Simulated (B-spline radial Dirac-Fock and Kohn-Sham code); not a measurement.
# Magnetic form factor of the 4d shell of Pu⁵⁵⁺

System: Pu⁵⁵⁺ in the configuration [Kr] 4d3.

Method: relativistic Hartree-Fock (Dirac-Fock) wave functions, averaged over the configuration. Computed with an atomic code on a B-spline grid. ⟨j_K⟩ is the integral of the 4d radial density with the spherical Bessel function j_K(4πsr), s = sin θ/λ.

| s (Å⁻¹) | ⟨j0⟩ | ⟨j2⟩ | ⟨j4⟩ |
| --- | --- | --- | --- |
| 0 | 1.0000 | 0.0000 | 0.0000 |
| 0.03 | 0.9993 | 0.0003 | 0.0000 |
| 0.04 | 0.9988 | 0.0005 | 0.0000 |
| 0.05 | 0.9981 | 0.0007 | 0.0000 |
| 0.06 | 0.9973 | 0.0011 | 0.0000 |
| 0.07 | 0.9964 | 0.0015 | 0.0000 |
| 0.09 | 0.9940 | 0.0024 | 0.0000 |
| 0.11 | 0.9910 | 0.0036 | 0.0000 |
| 0.14 | 0.9855 | 0.0058 | 0.0000 |
| 0.18 | 0.9761 | 0.0095 | 0.0000 |
| 0.22 | 0.9645 | 0.0141 | 0.0001 |
| 0.27 | 0.9470 | 0.0210 | 0.0002 |
| 0.33 | 0.9217 | 0.0309 | 0.0004 |
| 0.41 | 0.8814 | 0.0463 | 0.0008 |
| 0.51 | 0.8218 | 0.0687 | 0.0019 |
| 0.64 | 0.7323 | 0.1009 | 0.0044 |
| 0.79 | 0.6186 | 0.1392 | 0.0094 |
| 0.98 | 0.4703 | 0.1833 | 0.0197 |
| 1.22 | 0.2971 | 0.2224 | 0.0389 |
| 1.51 | 0.1353 | 0.2357 | 0.0683 |

Radial moments of the shell: ⟨r²⟩ = 0.1011, ⟨r⁴⟩ = 0.01488, ⟨r⁶⟩ = 0.002854 in powers of bohr.
